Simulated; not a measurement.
Values are calculated unless marked as measured or tabulated.
Ba+, configuration [Kr] 4d10 5s2 5p5 6s2 (not the ground configuration).

Code: a radial shooting solver on a logarithmic mesh with Libxc functionals. Model: scalar-relativistic Kohn-Sham, OLYP, spin-unpolarised, spherical densities, point nucleus.

Energy parts (eV):
part                      energy
total                 -221439.55
kinetic                233776.26
electron-nucleus      -535213.09
Hartree                 85446.37
exchange-correlation    -5449.09

Orbitals (lengths in bohr, moments of r in powers of bohr; <r^-3> diverges for s and p1/2):
orbital  occ.  eigenvalue (eV)   <1/r>  <r^-3>
1s          2        -37268.67   60.69       -
2s          2        -5905.024   13.96       -
2p          6        -5297.015   13.27    7025
3s          2        -1256.225   5.046       -
3p          6        -1061.311   4.787    1383
3d         10        -778.6435   4.539   190.4
4s          2        -255.5728   2.086       -
4p          6        -192.6357   1.922   289.6
4d         10        -101.2418   1.659   32.12
5s          2         -43.6299  0.8191       -
5p          5         -28.1071  0.7032   42.23
6s          2          -8.6740  0.3102       -

The highest occupied level is 6s at -8.674 eV. Summed over all electrons, <r^2> = 75.97 bohr^2, which gives a Langevin (diamagnetic) susceptibility term of -60.2 x 10^-6 cm^3/mol.

Timing: the run behind this took 0.14 s of wall time on one thread (processor not recorded).
